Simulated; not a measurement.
A set of 12 reactions (ligand exchange), with CCSD(T)/CBS values in kJ/mol:

```tsv
reaction	ΔE
`[SiH3][SiH2]BS` + H–F → `FBS` + `[SiH3][SiH3]`	-125.2
`CN([SiH2]F)[SiH](O)O` + `O[SiH](S)Cl` → `O[SiH](O)S[SiH](O)Cl` + `CN[SiH2]F`	-3.5
`[AlH2][B]([SiH3])O[SiH3]` + `[SiH3][AlH][SH]` → `[AlH2][S][AlH][SiH3]` + `[SiH3]BO[SiH3]`	-164.5
`CB(N)Br` + NH₃ → `NB(N)Br` + CH₄	-83.4
`C#CCC[SiH3]` + `OCCO` → `OCCO[SiH3]` + `C#CCC`	-99.4
`O[Si](F)([SiH3])S` + `NC(O)O` → `OC(O)N[SiH3]` + `O[SiH](F)S`	-43.8
`CCB(F)Br` + HBr → `FB(Br)Br` + `CC`	-57.2
`O[SiH](Br)[O][AlH2]` + H₂S → `[AlH2][SH]` + `O[SiH](O)Br`	45.8
`C=N[SiH2]N` + H₂S → `C=N[SiH2]S` + NH₃	-5.6
`[SiH3]C([SiH3])S` + `BCO` → `BCO[SiH3]` + `[SiH3]CS`	-80.6
`[PH2][GaH2]` + `SC=[Se]` → `PSC=[Se]` + `[GaH3]`	48.6
`FB(Cl)Cl` + HI → `ClB(Cl)I` + H–F	73.1
```

Isolated molecules relaxed with PBE0-D4/def2-TZVP; ΔE leaves out vibrations. CCSD(T)/CBS adds triple-zeta CCSD(T) − MP2 to the extrapolated MP2 energy (def2 sets, frozen cores). This one scheme is used for every species. Functionals use def2-TZVPP. B3LYP here is the variant with VWN-RPA as its local correlation; programs differ in this. Elements past krypton have def2 core potentials. For Br, Ga, I, Se outer-core shells are correlated without core-valence functions, which leaves a few kJ/mol of doubt a bond. Scalar relativity is left out up to krypton. One conformer a species, not always the lowest. Close contacts that the SMILES don't draw, and that count in the energies: H···Al 2.01 Å in `[AlH2][S][AlH][SiH3]`; O···B 1.68 Å in `BCO`.

Problem. Give the mean, mean absolute and largest difference (level minus CCSD(T)/CBS, kJ/mol) for: r2SCAN-D4, B3LYP-D4, ωB97X-V, ωB97M-V, B2PLYP, r2SCAN, PBE0, B3LYP, HF/def2-TZVPP, MP2/def2-TZVPP, CCSD(T)/def2-TZVPP, HF/def2-QZVPP, HF/CBS(def2), MP2/CBS(def2). (An estimate is asked.)

Solution. The calculation gave: 
```
             level  mean  mean absolute  largest
         r2SCAN-D4  -0.2            4.5     14.8
          B3LYP-D4  -0.4            5.6     15.2
           ωB97X-V   0.7            4.2     17.7
           ωB97M-V   0.1            4.2     17.3
            B2PLYP  -1.7            5.8    -16.3
            r2SCAN  -0.5            4.8     15.9
              PBE0   1.1            6.3     13.3
             B3LYP  -1.0            8.1     25.1
     HF/def2-TZVPP  -6.2           18.0    -57.2
    MP2/def2-TZVPP  -2.5            3.9     -9.1
CCSD(T)/def2-TZVPP   2.0            3.0     10.6
     HF/def2-QZVPP  -6.5           19.0    -59.4
      HF/CBS(def2)  -6.5           19.1    -59.8
     MP2/CBS(def2)  -4.5            5.2    -15.2
```

The largest T1 diagnostic in the set is 0.017, for `SC=[Se]` (customary mark 0.02).

CCSD(T)/CBS is a level of theory with its own doubt, and the functionals carry their triple-zeta basis error, so these figures describe this set and don't rank the functionals.

Wall-clock times of runs on species here (2 to 15 atoms): PBE0-D4/def2-TZVPP single point (45 runs), 0.15 to 15 s each on 2 to 4 threads, plus one NVIDIA H100 GPU for 2 of the runs; r2SCAN-D4/def2-TZVPP single point (45 runs), 0.45 to 15 s each on 2 to 4 threads, plus one NVIDIA H100 GPU for 2 of the runs; wB97X-V/def2-TZVPP single point (45 runs), 0.4 to 20 s each on 2 to 4 threads, plus one NVIDIA H100 GPU for 2 of the runs; MP2/def2-QZVPP single point (32 runs), 4.4 to 48 s each on 2 to 4 threads, plus one NVIDIA H100 GPU for 2 of the runs; PBE0-D4/def2-TZVP relaxation (45 runs), 0.6 s to 2.3 min each on 2 to 4 threads, plus one NVIDIA H100 GPU for 2 of the runs; PBE0-D4/def2-TZVP vibrational analysis (35 runs), 1.2 s to 4.4 min each on 2 to 4 threads. They ran on various AMD EPYC, Arm Neoverse and Intel Xeon processors (where recorded). Some hosts and some GPUs were shared, and the program was a development build.
